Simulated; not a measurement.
Species: Bh+. Configuration: [Rn] 5f14 6d4 7s2.

Method: scalar-relativistic Kohn-Sham, r2SCAN, spin-unpolarised, spherical densities, finite nucleus; meta-GGA in the generalised Kohn-Sham scheme; Fermi nuclear charge, rms radius 5.97 fm (estimated from 0.836 A^(1/3) + 0.57 fm); computed with a radial shooting solver on a logarithmic mesh with Libxc functionals.

Energy parts (eV):
total: -1128855.84
kinetic: 1439898.34
electron-nucleus: -2959024.04
Hartree: 407266.89
exchange-correlation: -16997.03

Orbitals (lengths in bohr, moments of r in powers of bohr; r(max) is where P^2 peaks):
| orbital | occ. | eigenvalue (eV) | <r^4> | r(max) |
|---|---|---|---|---|
| 1s | 2 | -170046.8 | 8.311e-08 | 0.005937 |
| 2s | 2 | -33903.90 | 0.00001044 | 0.03746 |
| 2p | 6 | -26274.99 | 0.00001161 | 0.03389 |
| 3s | 2 | -8988.946 | 0.0003685 | 0.1076 |
| 3p | 6 | -6933.395 | 0.0005120 | 0.1146 |
| 3d | 10 | -5556.662 | 0.0004085 | 0.09472 |
| 4s | 2 | -2510.862 | 0.006953 | 0.2385 |
| 4p | 6 | -1842.884 | 0.01072 | 0.2629 |
| 4d | 10 | -1315.882 | 0.01310 | 0.2655 |
| 4f | 14 | -808.6600 | 0.01242 | 0.2254 |
| 5s | 2 | -623.9847 | 0.1069 | 0.4802 |
| 5p | 6 | -406.7004 | 0.1881 | 0.5435 |
| 5d | 10 | -219.2295 | 0.3384 | 0.6002 |
| 5f | 14 | -46.6563 | 1.191 | 0.6847 |
| 6s | 2 | -108.9068 | 2.197 | 0.9776 |
| 6p | 6 | -54.4474 | 5.834 | 1.188 |
| 6d | 4 | -13.0949 | 41.12 | 1.624 |
| 7s | 2 | -15.1714 | 97.31 | 2.367 |

The highest occupied level is 6d at -13.095 eV. The electron density at the nucleus is 2.566e+07 e/bohr^3 (large components only).

Time and hardware: the run behind this needed 0.16 s of wall time on one thread (processor not recorded).
